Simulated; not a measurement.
Reactions of CH$_{7}$AlSi$_{2}$ (`[SiH3][Al]1[CH2][SiH2]1`).

Computed with an electronic-structure code on PBE0-D4/def2-TZVP structures; ΔE is electronic, products minus reactants. CCSD(T)/CBS is the MP2 limit (def2-TZVPP, def2-QZVPP) plus CCSD(T) − MP2 in def2-TZVPP, frozen cores. This one scheme is used for every species. DFT in def2-TZVPP. For As, Ge outer-core shells are correlated without core-valence functions, which leaves a few kJ/mol of doubt a bond. Scalar relativity is left out up to krypton. One conformer a species, not always the lowest.

```
                                                                                           reaction  CCSD(T)/CBS(def2) (eV)
`[SiH3][Al]1[CH2][SiH2]1` + `C[O][Al]([OH])[OH]` → `C[O][Al]([OH])[O][SiH3]` + `[CH2]1[AlH][SiH2]1`                   -0.94
           `[SiH3][Al]1[CH2][SiH2]1` + `O[Si]O[SiH3]` → `[SiH3]O[Si]O[SiH3]` + `[CH2]1[AlH][SiH2]1`                   -0.80
                      `[SiH3][Al]1[CH2][SiH2]1` + `CC(C)F` → `[F][Al]1[CH2][SiH2]1` + `CC(C)[SiH3]`                       ?
                   `[SiH3][Al]1[CH2][SiH2]1` + `[SH][GeH3]` → `[GeH3][Al]1[CH2][SiH2]1` + `[SiH3]S`                       ?
                 `[SiH3][Al]1[CH2][SiH2]1` + `NN[SiH3]` → `NN([SiH3])[SiH3]` + `[CH2]1[AlH][SiH2]1`                   -0.39
                           `[SiH3][Al]1[CH2][SiH2]1` + `CNC` → `CN(C)[SiH3]` + `[CH2]1[AlH][SiH2]1`                   -0.27
                       `[SiH3][Al]1[CH2][SiH2]1` + `[AsH3]` → `[SiH3][AsH2]` + `[CH2]1[AlH][SiH2]1`                   -0.14
               `[SiH3][Al]1[CH2][SiH2]1` + `C=C=C(O)Cl` → `C=C=C(Cl)O[SiH3]` + `[CH2]1[AlH][SiH2]1`                   -0.70
```

Fill in the missing values. (Best estimate.)

Computed: `[SiH3][Al]1[CH2][SiH2]1` + `CC(C)F` → `[F][Al]1[CH2][SiH2]1` + `CC(C)[SiH3]`: -2.18 eV; `[SiH3][Al]1[CH2][SiH2]1` + `[SH][GeH3]` → `[GeH3][Al]1[CH2][SiH2]1` + `[SiH3]S`: -0.38 eV.

Largest T1 diagnostic: 0.014, for `O[Si]O[SiH3]`.

Wall-clock times of runs on species here (4 to 14 atoms): PBE0-D4/def2-TZVPP single point (20 runs), 0.35 to 6 s each on 2 to 4 threads, plus one NVIDIA H100 GPU for one of the runs; PBE0-D4/def2-TZVP vibrational analysis (19 runs), 4.7 s to 4.2 min each on 2 to 4 threads, plus one NVIDIA H100 GPU for one of the runs. They ran on various AMD EPYC, Arm Neoverse and Intel Xeon processors (where recorded). Some hosts and some GPUs were shared, and the program was a development build.
